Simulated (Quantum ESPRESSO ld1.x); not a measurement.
Species: Cf XLIV. Configuration: [Kr] 4d10 4f9. Method: scalar-relativistic Kohn-Sham, revPBE, spin-unpolarised, spherical densities, point nucleus; computed with ld1.x of Quantum ESPRESSO 7.5. Some entries of the table are withheld. Estimate them.

orbital,occ.,eigenvalue (eV),r(max) (bohr)
1s,2,-137579,0.007183
2s,2,-27757.3,0.04360
2p,6,-22791.4,0.03806
3s,2,-8395.34,0.1238
3p,6,-7034.90,0.1283
3d,10,-5986.87,(1)
4s,2,-3353.85,0.2713
4p,6,-2892.70,0.2914
4d,10,-2484.62,0.2908
4f,9,(2),0.2438
5s,0,(3),0.5157
5p,0,-1571.16,0.5580

Answer. 
(1) 3d r(max) (bohr): 0.1052
(2) 4f eigenvalue (eV): -2087.97
(3) 5s eigenvalue (eV): -1757.45

The run behind this took 0.86 s of wall time on one thread of Intel Xeon at 2.6 GHz. The host was shared, so the time is rough.
